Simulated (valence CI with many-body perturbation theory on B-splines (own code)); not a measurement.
## Energy levels of No71+

Computed by valence CI with perturbative core correlation (CI+MBPT): three valence electrons over a frozen Dirac-Fock core [Ar] 3d10, a basis of 11 s, 11 p, 10 d, 8 f, 5 g, 2 h functions for each j, with the one-electron correlation potential Σ1 (screened to all orders), the two-electron term Σ2, the three-electron term Σ3, Breit, model QED; selected single and double excitations, second order for the rest, scaled by the run's own slope (own B-spline code, finite nucleus).

The last digits are not significant, and no measured levels were compared; by estimate large intervals hold to a few tenths of a per cent, small ones and those within an open d or f shell to about a per cent.

Levels 46 to 90 of 185, with energies above the lowest level, (4s^2 4p1/2) J=1/2. "Leading %" is the weight of the configuration and term that name the level; weights of strongly mixed levels are sums over their largest components and can fall short. In the jj column 3d3/2^4 stands for four electrons in 3d with j = 3/2.

```
No.  Configuration  Term     J  E (eV)  Leading %                 Leading jj       g   Second component
 46       4s 4p 4d   4F°   9/2  1635.7        100     4s 4p3/2 4d5/2 (100 %)   1.322                   
 47       4s 4p 4d   2D°   5/2  1653.3         45      4s 4p3/2 4d5/2 (99 %)   1.350  40 % 4s 4p 4d 4P°
 48       4s 4p 4d   2F°   7/2  1661.2         53      4s 4p3/2 4d5/2 (98 %)   1.245  36 % 4s 4p 4d 4D°
 49       4s 4p 4d   2D°   3/2  1663.4         45      4s 4p3/2 4d5/2 (97 %)   1.128  37 % 4s 4p 4d 2P°
 50       4s 4p 4d   2F°   7/2  1673.6         64      4s 4p3/2 4d5/2 (99 %)   1.218  27 % 4s 4p 4d 4D°
 51       4s 4p 4d   2P°   1/2  1680.6         83      4s 4p3/2 4d5/2 (98 %)   0.738   9 % 4s 4p 4d 4D°
 52       4s 4p 4d   2P°   3/2  1686.7         73      4s 4p3/2 4d5/2 (99 %)   1.305  10 % 4s 4p 4d 4P°
 53       4s 4p 4d   2D°   5/2  1691.6         61      4s 4p3/2 4d5/2 (98 %)   1.113  23 % 4s 4p 4d 2F°
 54         4p2 4d    2F   5/2  1719.1         48   4p1/2 4p3/2 4d3/2 (97 %)   0.951     40 % 4p2 4d 4F
 55         4p2 4d    4F   3/2  1722.9         42   4p1/2 4p3/2 4d3/2 (99 %)   0.896     25 % 4p2 4d 4D
 56         4p2 4d    4D   1/2  1723.5         81  4p1/2 4p3/2 4d3/2 (100 %)   0.170     16 % 4p2 4d 2P
 57         4p2 4d    2G   7/2  1730.0         55   4p1/2 4p3/2 4d3/2 (98 %)   1.011     25 % 4p2 4d 2F
 58         4p2 4d    2D   3/2  1749.9         41   4p1/2 4p3/2 4d3/2 (96 %)   1.156     27 % 4p2 4d 2P
 59         4p2 4d    2D   5/2  1751.4         36   4p1/2 4p3/2 4d3/2 (95 %)   1.138     17 % 4p2 4d 4F
 60         4p2 4d    2P   1/2  1752.6         37   4p1/2 4p3/2 4d3/2 (95 %)   1.692     34 % 4p2 4d 4P
 61         4s 4d2    4F   3/2  1809.3         73          4s 4d3/2^2 (96 %)   0.521     22 % 4s 4d2 2D
 62         4s 4d2    4F   5/2  1819.9         39          4s 4d3/2^2 (92 %)   1.050     26 % 4s 4d2 2D
 63         4s 4d2    4P   1/2  1830.5         51          4s 4d3/2^2 (94 %)   2.142     33 % 4s 4d2 2S
 64         4p2 4d    4D   7/2  1830.7         49   4p1/2 4p3/2 4d5/2 (99 %)   1.303     34 % 4p2 4d 4F
 65         4p2 4d    2G   9/2  1835.6         62   4p1/2 4p3/2 4d5/2 (94 %)   1.172     32 % 4p2 4d 4F
 66         4p2 4d    2P   3/2  1840.9         50   4p1/2 4p3/2 4d5/2 (98 %)   1.325     22 % 4p2 4d 4P
 67         4p2 4d    2D   5/2  1843.0         39   4p1/2 4p3/2 4d5/2 (95 %)   1.103     27 % 4p2 4d 2F
 68         4p2 4d    4P   5/2  1856.9         43   4p1/2 4p3/2 4d5/2 (97 %)   1.284     28 % 4p2 4d 2D
 69         4p2 4d    2F   7/2  1857.4         63   4p1/2 4p3/2 4d5/2 (93 %)   1.128     18 % 4p2 4d 4F
 70         4p2 4d    2D   3/2  1863.4         59   4p1/2 4p3/2 4d5/2 (95 %)   0.927     18 % 4p2 4d 2P
 71         4p2 4d    2P   1/2  1863.8         52   4p1/2 4p3/2 4d5/2 (95 %)   1.212     38 % 4p2 4d 2S
 72         4s 4d2    4F   7/2  1908.7         47      4s 4d3/2 4d5/2 (60 %)   1.139   14 % 4s 4p 4f 4F
 73         4s 4d2    4F   5/2  1912.1         34      4s 4d3/2 4d5/2 (65 %)   1.122   18 % 4s 4p 4f 4F
 74         4s 4d2    2G   9/2  1914.0         37      4s 4d3/2 4d5/2 (48 %)   1.147   24 % 4s 4p 4f 4G
 75         4s 4d2    4P   3/2  1918.5         62      4s 4d3/2 4d5/2 (80 %)   1.349     11 % 4s 4d2 2D
 76         4s 4d2    2G   7/2  1924.6         35      4s 4d3/2 4d5/2 (71 %)   1.008     20 % 4s 4d2 2F
 77       4s 4p 4f    4D   3/2  1925.5         43      4s 4p3/2 4f5/2 (69 %)   1.131     25 % 4s 4d2 4P
 78       4s 4p 4f    4F   5/2  1926.5         27      4s 4p3/2 4f5/2 (58 %)   1.155     22 % 4s 4d2 4P
 79       4s 4p 4f    4F   7/2  1927.9         29      4s 4p3/2 4f5/2 (62 %)   1.114     20 % 4s 4d2 4F
 80       4s 4p 4f    4D   1/2  1928.2         99      4s 4p3/2 4f5/2 (99 %)  -0.003                   
 81         4s 4d2    2F   5/2  1932.1         49      4s 4d3/2 4d5/2 (75 %)   1.025     12 % 4s 4d2 4P
 82         4s 4d2    2P   3/2  1937.4         36      4s 4d3/2 4d5/2 (75 %)   1.067     22 % 4s 4d2 2D
 83         4s 4d2    2G   9/2  1940.8         28      4s 4p3/2 4f5/2 (37 %)   1.199   28 % 4s 4p 4f 4G
 84         4s 4d2    2P   1/2  1942.3         64      4s 4d3/2 4d5/2 (93 %)   1.262     29 % 4s 4d2 4P
 85       4s 4p 4f    2F   5/2  1948.1         54      4s 4p3/2 4f5/2 (77 %)   0.937   19 % 4s 4p 4f 4D
 86       4s 4p 4f    4G  11/2  1953.7        100     4s 4p3/2 4f7/2 (100 %)   1.262                   
 87       4s 4p 4f    2D   3/2  1955.3         65      4s 4p3/2 4f5/2 (91 %)   0.770   18 % 4s 4p 4f 4F
 88       4s 4p 4f    2F   7/2  1956.0         41      4s 4p3/2 4f7/2 (70 %)   1.128   17 % 4s 4p 4f 4D
 89       4s 4p 4f    2G   9/2  1959.9         46      4s 4p3/2 4f7/2 (71 %)   1.210   36 % 4s 4p 4f 4F
 90       4s 4p 4f    2G   7/2  1963.2         26      4s 4p3/2 4f5/2 (47 %)   1.045   15 % 4s 4p 4f 4D
```

The calculation behind this took 2 min on one thread of Arm Neoverse V1. The host was shared, so the time is rough.
